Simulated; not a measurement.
Results of a calculation; reference values are marked as such.
The lanthanum ion La+, 56 electrons, occupied as [Kr] 4d10 5s2 5p5 5d2 6p1 (not the ground configuration).

Code: a radial shooting solver on a logarithmic mesh with Libxc functionals. Model: scalar-relativistic Kohn-Sham, LDA (Slater exchange, Perdew-Wang correlation), spin-polarised, spherical densities, finite nucleus; open shells are filled with parallel spins first (spin-orbit coupling, left out, can overturn this in heavy ions); Fermi nuclear charge, rms radius 4.855 fm.

Energy parts (eV):
part                      energy
total                 -230901.51
kinetic                244158.88
electron-nucleus      -558432.09
Hartree                 88715.24
exchange-correlation    -5343.54

Orbitals (lengths in bohr, moments of r in powers of bohr; <r^-3> diverges for s and p1/2; r(90%) holds 90 % of the orbital's charge):
1s up: occ. 1; eigenvalue (eV) -38717.92; r(90%) 0.0452; <1/r> 61.95; <r> 0.02509
1s down: occ. 1; eigenvalue (eV) -38717.85; r(90%) 0.0452; <1/r> 61.95; <r> 0.02509
2s up: occ. 1; eigenvalue (eV) -6172.883; r(90%) 0.166; <1/r> 14.26; <r> 0.1075
2s down: occ. 1; eigenvalue (eV) -6172.769; r(90%) 0.166; <1/r> 14.26; <r> 0.1075
2p up: occ. 3; eigenvalue (eV) -5536.822; <r^-3> 7480; r(90%) 0.153; <1/r> 13.55; <r> 0.09428
2p down: occ. 3; eigenvalue (eV) -5536.704; <r^-3> 7480; r(90%) 0.153; <1/r> 13.55; <r> 0.09428
3s up: occ. 1; eigenvalue (eV) -1327.467; r(90%) 0.419; <1/r> 5.163; <r> 0.2856
3s down: occ. 1; eigenvalue (eV) -1327.355; r(90%) 0.419; <1/r> 5.163; <r> 0.2856
3p up: occ. 3; eigenvalue (eV) -1124.274; <r^-3> 1483; r(90%) 0.425; <1/r> 4.896; <r> 0.2835
3p down: occ. 3; eigenvalue (eV) -1124.153; <r^-3> 1483; r(90%) 0.425; <1/r> 4.896; <r> 0.2835
3d up: occ. 5; eigenvalue (eV) -831.3754; <r^-3> 203.7; r(90%) 0.407; <1/r> 4.645; <r> 0.2601
3d down: occ. 5; eigenvalue (eV) -831.2441; <r^-3> 203.7; r(90%) 0.407; <1/r> 4.645; <r> 0.2601
4s up: occ. 1; eigenvalue (eV) -275.4106; r(90%) 0.941; <1/r> 2.153; <r> 0.6545
4s down: occ. 1; eigenvalue (eV) -275.1597; r(90%) 0.940; <1/r> 2.153; <r> 0.6544
4p up: occ. 3; eigenvalue (eV) -209.2481; <r^-3> 318.8; r(90%) 1.01; <1/r> 1.986; <r> 0.6934
4p down: occ. 3; eigenvalue (eV) -208.9873; <r^-3> 318.9; r(90%) 1.01; <1/r> 1.986; <r> 0.6932
4d up: occ. 5; eigenvalue (eV) -113.4511; <r^-3> 35.73; r(90%) 1.15; <1/r> 1.726; <r> 0.7678
4d down: occ. 5; eigenvalue (eV) -113.1281; <r^-3> 35.80; r(90%) 1.15; <1/r> 1.728; <r> 0.7666
5s up: occ. 1; eigenvalue (eV) -48.3684; r(90%) 2.21; <1/r> 0.8598; <r> 1.543
5s down: occ. 1; eigenvalue (eV) -46.9302; r(90%) 2.20; <1/r> 0.8658; <r> 1.535
5p up: occ. 3; eigenvalue (eV) -31.5283; <r^-3> 48.96; r(90%) 2.58; <1/r> 0.7388; <r> 1.774
5p down: occ. 2; eigenvalue (eV) -29.9137; <r^-3> 49.88; r(90%) 2.57; <1/r> 0.7437; <r> 1.766
5d up: occ. 2; eigenvalue (eV) -11.0212; <r^-3> 3.037; r(90%) 3.95; <1/r> 0.4986; <r> 2.596
6s up: occ. 0; eigenvalue (eV) -10.0131; r(90%) 5.49; <1/r> 0.3319; <r> 3.833
5d down: occ. 0; eigenvalue (eV) -9.3202; <r^-3> 2.983; r(90%) 4.05; <1/r> 0.4935; <r> 2.637
6s down: occ. 0; eigenvalue (eV) -8.6483; r(90%) 5.71; <1/r> 0.3211; <r> 3.955
6p up: occ. 1; eigenvalue (eV) -6.6426; <r^-3> 6.461; r(90%) 6.73; <1/r> 0.2690; <r> 4.692
6p down: occ. 0; eigenvalue (eV) -5.5598; <r^-3> 5.438; r(90%) 7.22; <1/r> 0.2521; <r> 4.980
6d up: occ. 0; eigenvalue (eV) -2.8663; <r^-3> 0.4559; r(90%) 10.4; <1/r> 0.1808; <r> 7.159
6d down: occ. 0; eigenvalue (eV) -2.4002; <r^-3> 0.3364; r(90%) 11.6; <1/r> 0.1597; <r> 7.994

The highest occupied level is 6p up at -6.643 eV. The configuration is held as typed, so some empty levels lie below it. Summed over all electrons, <r^2> = 76.02 bohr^2, which gives a Langevin (diamagnetic) susceptibility term of -60.2 x 10^-6 cm^3/mol. The density falls to 0.001 e/bohr^3 at r = 5.03 bohr.

The calculation behind this took 0.3 s of wall time on one thread (processor not recorded).
